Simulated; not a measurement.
Reactions of C₂H₇GeN (`CN=[CH][GeH3]`).

Program: an electronic-structure code. Geometries: PBE0-D4/def2-TZVP. ΔE: electronic, gas phase. CCSD(T)/CBS is the MP2 limit (def2-TZVPP, def2-QZVPP) plus CCSD(T) − MP2 in def2-TZVPP, frozen cores. This one scheme is used for every species, atoms too. Double bonds are as drawn, so ΔE can hold a change between cis and trans. DFT in def2-TZVPP. No spin–orbit coupling; open shells (•) take unrestricted orbitals. Spin–orbit coupling would lower the free atoms: a little for C; clearly for Ge. For Br, Ge, Se outer-core shells are correlated without core-valence functions, so the limit isn't a true one: a few kJ/mol of doubt a bond, and 10 to 20 or more in all where bonds break to atoms. Scalar relativity is left out up to krypton. Each species was taken in one conformer, which may not be the lowest.

```tsv
reaction	HF/CBS(def2) (kJ/mol)	r2SCAN-D4 (kJ/mol)	PBE0-D4 (kJ/mol)	MP2/CBS(def2) (kJ/mol)
`C/N=[CH]\[GeH3]` + HBr → `[GeH3][Br]` + `C=NC`	-132	-103	-104	-104
`C/N=[CH]\[GeH3]` + `OB(O)O` → `OB(O)[O][GeH3]` + `C=NC`	-78	-49	-45	-51
`C/N=[CH]\[GeH3]` + `CN[SiH3]` → `C[N]([SiH3])[GeH3]` + `C=NC`	-41	-27	-27	-37
`C/N=[CH]\[GeH3]` + `[AlH2][SeH]` → `C/N=C\[Se][AlH2]` + GeH₄	19	0	3	3
`C/N=[CH]\[GeH3]` → `C=C[NH][GeH3]`	-68	-56	-56	-62
`C/N=[CH]\[GeH3]` + `B[CH2][AlH2]` → `B[CH2][AlH][GeH3]` + `C=NC`	-56	-57	-62	-52
`C/N=[CH]\[GeH3]` → `C=NC` + `[GeH2]`	105	160	152	162
`C/N=[CH]\[GeH3]` + `[OH][GeH2][F]` → `[F][GeH2][O][GeH3]` + `C=NC`	-85	-53	-50	-57
`C/N=[CH]\[GeH3]` → 2 C• + Ge• + 7 H• + N•	2696	3797	3800	3815
`C/N=[CH]\[GeH3]` + H₂O → `C/N=C/O` + GeH₄	-38	-27	-24	-4
```

Give the CCSD(T)/CBS values in the same order. (Estimate.)

Computed: -101, -51, -34, 9, -55, -56, 146, -56, 3800, -7 kJ/mol.

Largest T1 diagnostic: 0.013, for `C/N=C/O`.

Wall-clock times of runs on species here (2 to 13 atoms): PBE0-D4/def2-TZVPP single point (19 runs), 0.2 to 20 s each; PBE0-D4/def2-TZVP vibrational analysis (14 runs), 0.8 s to 9.5 min each. They ran on 2 to 4 threads of various AMD EPYC, Arm Neoverse and Intel Xeon processors (where recorded). Some hosts were shared, and the program was a development build.
